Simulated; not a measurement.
Values are calculated unless marked as measured or tabulated.
Sc I, 21 electrons, occupied as [Ne] 3s2 3p5 3d1 4s2 5s1 (not the ground configuration).

Code: a radial shooting solver on a logarithmic mesh with Libxc functionals. Model: Dirac Kohn-Sham, LDA (Slater exchange, VWN5 correlation), spin-unpolarised, spherical densities, point nucleus; open shells fill j = l - 1/2 first.

Energy parts (hartree):
part                       energy
total                  -760.95748
kinetic                 767.23561
electron-nucleus      -1802.99619
Hartree                 311.45270
exchange-correlation    -36.64960

Orbitals (lengths in bohr, moments of r in powers of bohr):
\begin{tabular}{lrrrrr}
orbital & occ. & eigenvalue (hartree) & <r^4> & <1/r> & small-component weight \\ \hline
1s1/2 & 2 & -161.6441 & 0.0001336 & 20.73 & 5.62e-03 \\
2s1/2 & 2 & -17.85135 & 0.03480 & 4.297 & 9.61e-04 \\
2p1/2 & 2 & -14.84969 & 0.02788 & 4.234 & 9.43e-04 \\
2p3/2 & 4 & -14.67922 & 0.02870 & 4.185 & 9.34e-04 \\
3s1/2 & 2 & -2.39614 & 2.682 & 1.331 & 2.02e-04 \\
3p1/2 & 2 & -1.61961 & 3.892 & 1.216 & 1.75e-04 \\
3p3/2 & 3 & -1.59945 & 3.994 & 1.206 & 1.73e-04 \\
3d3/2 & 1 & -0.44300 & 16.29 & 0.9040 & 1.03e-04 \\
3d5/2 & 0 & -0.44140 & 16.42 & 0.9021 & 1.03e-04 \\
4s1/2 & 2 & -0.30542 & 199.1 & 0.4207 & 3.17e-05 \\
5s1/2 & 1 & -0.05360 & 10240 & 0.1462 & 5.11e-06 \\
\end{tabular}

The highest occupied level is 5s1/2 at -1.459 eV. The configuration is held as typed, so some empty levels lie below it. The density falls to 0.001 e/bohr^3 at r = 4.59 bohr. Summed over all electrons, <r^2> = 120.5 bohr^2, which gives a Langevin (diamagnetic) susceptibility term of -95.5 x 10^-6 cm^3/mol.

Time and hardware: the run behind this needed 0.09 s on one thread of Arm Neoverse V2. The host was shared with other jobs.
